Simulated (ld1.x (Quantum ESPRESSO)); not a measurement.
# Building the TM potential for Ho (PBEsol, scalar-relativistic).

| Quantity | Value |
| --- | --- |
| Element | holmium (Ho) |
| Generator | ld1.x (Quantum ESPRESSO) 7.5 |
| Type | norm-conserving Troullier–Martins (Kleinman–Bylander form) |
| Functional | PBEsol |
| Relativity | scalar-relativistic |
| Frozen core | [Kr] 4d10 |
| Valence charge | 21 |
| Reference configuration | 4f11 5s2 5p6 5d0 6s1 6p0 (charge +1) |
| Partial waves | 5s (bound): rc 1.60 bohr; 5p (bound): rc 1.35 bohr; 4f (bound): rc 1.15 bohr; 5d (bound, empty): rc 2.20 bohr |
| Local potential | the d channel |
| Core correction | a·sin(br)/r model core inside 1.15 bohr |

Occupied shells without a wave of their own: 6s. They enter only through the test configuration that unscreens the potential, and ld1.x also counts them in the model core charge.

All-electron outer shells of the reference configuration (PBEsol, scalar-relativistic, ld1.x):

```tsv
shell	level (eV)	outermost node (bohr)	outermost maximum (bohr)
4p	-309.17	0.27	0.51
4d	-165.54	0.25	0.53
5s	-57.01	0.61	1.13
5p	-32.47	0.66	1.29
4f	-9.70	–	0.53
6s	-8.94	1.54	3.18
5d	-6.78	0.75	1.98
6p	-5.41	1.86	4.14
```

Calculated quality:

```
Cutoffs needed           : 300 Ry and over 300 Ry (the cutoffs (Ry, on a coarse ladder) from which the occupation-weighted sum of valence levels, in a spherical-Bessel basis at the reference potential, stays within 10 and 1 mRy of its value at 400 Ry)
Ghost test               : ghost state, extra bound levels that the all-electron valence spectrum of the same l lacks: s at -608.0 eV; a true bound ghost makes a file unfit for plane-wave use (spherical-Bessel basis up to 400 Ry, 20 bohr box)
Largest excitation error : +803 meV (all-electron minus pseudo) for 4f11 5s2 5p6 5d0 6s0 6p1, out of 7 test configurations
```

Note: ghost state, extra bound levels that the all-electron valence spectrum of the same l lacks: s at -608.0 eV. A true bound ghost makes a file unfit for plane-wave use. The potential misses its own reference levels by up to 0.4 eV. ld1.x takes every shell without a wave as core, so the model core holds the 6s electrons as well and exchange and correlation see them twice. This cancels in the reference configuration, but the file is broken for other ones, and its errors say nothing about a proper core correction.

Generation and tests took about 3.6 s on one core of a shared server CPU.
